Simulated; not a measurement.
A nudged elastic band was laid between two geometries of CH4BF + H2O (10 atoms, charge 0, multiplicity 1).

Method: RHF/def2-SVP.

```
movable images  : 3
climbing image  : no
spring          : 5.0 eV/Å²
optimiser       : quadratic models (default)
start path      : through a guess of the saddle point
force threshold : 0.03 eV/Å
iteration limit : 60
end points      : relaxed
```

Initial state:

```xyz
10
Properties=species:S:1:pos:R:3
B 0.053 -0.275 0.014
F 0.065 -0.800 1.242
C 1.416 -0.119 -0.762
H 1.603 -1.048 -1.313
H 1.379 0.685 -1.499
H 2.265 0.039 -0.093
H -1.019 -0.186 -0.517
O -0.066 1.908 0.924
H 0.764 2.352 1.030
H -0.385 1.742 1.801
```

Final state:

```xyz
10
Properties=species:S:1:pos:R:3
B 0.403 0.171 -0.172
F -1.735 0.975 2.636
C 1.631 0.099 -1.159
H 1.977 -0.936 -1.236
H 1.314 0.387 -2.166
H 2.481 0.724 -0.874
H -0.606 -0.446 -0.373
O 0.410 0.926 0.958
H 1.204 1.415 1.119
H -1.003 0.981 2.095
```

Problem. Which bonds break or form, and what moves?

Solution. Bonds broken: B1–F2, O8–H10. Bonds formed: B1–O8, F2–H10. CH4BF + H2O becomes CH5BO + FH.

Problem. Give the energies along the band, and the barrier.

Solution. The forces met the threshold. The highest image is number 1 of 0 to 4, 0.228 eV above the first end and 0.173 eV above the last; the last end lies 0.055 eV above the first. No image climbed, so the highest image needn't sit at the top of the path. A band with more images between the same ends climbed to 1.37 eV, so this one has probably stepped over the top. So few images can step over the top or miss a turn of the path. The orbitals stay closed-shell, which can raise the energy where a bond breaks towards radicals; this wasn't checked here.

```csv
image,path coordinate (Å),energy (eV),B1–F2 (Å),O8–H10 (Å),B1–O8 (Å)
0,0.00,0.000,1.34,0.95,2.37
1,1.51,0.228,1.40,0.96,1.77
2,3.02,0.194,2.67,1.89,1.37
3,4.52,0.087,3.37,1.84,1.36
4,6.03,0.055,3.62,1.81,1.36
```

Problem. What is the geometry of the highest image?

Solution. 
```xyz
10
Properties=species:S:1:pos:R:3:forces:R:3
B -0.019 0.121 0.019 -0.05 -0.31 0.16
F -0.165 -0.671 1.162 0.11 -0.09 -0.49
C 1.391 -0.004 -0.740 -0.03 -0.06 0.05
H 1.726 -1.036 -0.611 0.08 -0.04 -0.06
H 1.322 0.184 -1.815 -0.07 0.05 0.09
H 2.197 0.634 -0.354 -0.07 -0.04 0.08
H -1.031 0.248 -0.621 -0.03 -0.03 0.02
O -0.002 1.624 0.962 -0.03 0.01 0.16
H 0.867 1.997 1.033 -0.02 0.02 0.08
H -0.212 1.198 1.793 0.10 0.48 -0.09
```

The band took 16 iterations and roughly 40 core-seconds.

Run time: 44 s on 1 thread of Intel(R) Xeon(R) 6975P-C (Granite Rapids) (shared host), peak memory 0.16 GiB.
